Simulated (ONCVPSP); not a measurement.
## Ra (Z = 88) ONCV: all-electron and pseudo phase curves

ONCVPSP 4.0.1 input, shortened (lines: element, Z, core and valence counts, functional; n l f; lmax; l rc ep ncon nbas qcut; lloc lpopt rc5 dvloc0; l nproj debl; icmod fcfact rcfact), PBE, scalar-relativistic:

```
  Ra 88.00   13    3        4      upf
    1    0    2.00
    2    0    2.00
    2    1    6.00
    3    0    2.00
    3    1    6.00
    3    2   10.00
    4    0    2.00
    4    1    6.00
    4    2   10.00
    4    3   14.00
    5    0    2.00
    5    1    6.00
    5    2   10.00
    6    0    2.00
    6    1    6.00
    7    0    2.00
    2
    0    2.70    0.00    4    8    4.50
    1    2.80    0.00    4    8    5.60
    2    3.05    0.37    4    9    3.00
    4    4    2.10    4.00
    0    3    0.40
    1    2    2.20
    2    2    3.30
    2    0.30    0.80
```

In the d channel the program set the typed energies aside and used 0.050, 3.350 Ha.

The phase is arctan(r·R′/R) of the radial function R(r), unwrapped; energies in Ha, scanned from -3 to 5 Ha. A pole is an energy at which the radial function vanishes at the test radius. The pseudo phase is shifted by a multiple of π to meet the all-electron one at the reference energy, and phase errors are pseudo minus all-electron; the curves can meet again beyond the range given. Levels narrower than the energy grid can be missing from the lists of poles. n/a: not evaluated, since a narrow level or a reset projector energy made the automatic matching unsafe.

```
channel  radius (bohr)  reference energy (Ha)  poles, all-electron     poles, pseudo  unbroken range about the reference energy with phases within 0.05 rad  phase error 1 Ha above the reference energy (rad)
      s           2.75                  -0.12          -1.13, 2.47       -1.13, 2.47                                                              below 4.5                                             +0.000
      p           2.85                  -0.61          -0.29, 3.14       -0.29, 3.13                                                              below 4.6                                             -0.001
      d           3.10                   0.05           0.64, 3.65  0.63, 3.64, 4.88                                                                    n/a                                                n/a
```

Phases in the s channel:

```
E (Ha)  all-electron  pseudo
 -2.98         1.358   1.358
 -2.54         1.320   1.320
 -2.10         1.246   1.246
 -1.66         0.941   0.941
 -1.22        -1.472  -1.472
 -0.78        -1.759  -1.759
 -0.34        -1.946  -1.946
  0.10        -2.404  -2.404
  0.54        -3.798  -3.798
  0.98        -4.383  -4.383
  1.42        -4.556  -4.556
  1.86        -4.639  -4.639
  2.30        -4.695  -4.695
  2.74        -4.740  -4.740
  3.18        -4.787  -4.787
  3.62        -4.849  -4.850
  4.06        -4.962  -4.967
  4.50        -5.344  -5.385
  4.94        -7.053  -7.140
```

The ONCVPSP run behind this took 6.5 s of wall time on one thread (processor not recorded).
